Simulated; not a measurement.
`F[SiH2]C[SiH2]F` + `O[SiH2]C#C[SiH2]O` → `O[SiH2]C#C[SiH2]F` + `O[SiH2]C[SiH2]F`  (redistribution)

Computed with an electronic-structure code on PBE0-D4/def2-TZVP structures; ΔE is electronic, products minus reactants. CCSD(T)/CBS is the MP2 limit (def2-TZVPP, def2-QZVPP) plus CCSD(T) − MP2 in def2-TZVPP, frozen cores. One conformer a species, not always the lowest.

```csv
species,CCSD(T)/CBS(def2) energy (Eh)
`F[SiH2]C[SiH2]F`,-819.54869
`O[SiH2]C#C[SiH2]O`,-808.27619
`O[SiH2]C#C[SiH2]F`,-832.30797
`O[SiH2]C[SiH2]F`,-795.51521
```

(1) Work out ΔE.

Largest T1 diagnostic among the species: 0.012.

Answers

(1) ΔE = (-832.30797) + (-795.51521) − (-819.54869) − (-808.27619) = 0.00170 Eh = +4.5 kJ/mol.

Wall-clock times of runs on species here: CCSD(T)/def2-TZVPP single point (4 runs), 1.7 to 7 min each. They ran on 4 threads of various AMD EPYC and Arm Neoverse processors (where recorded). Some shared hosts; development build.
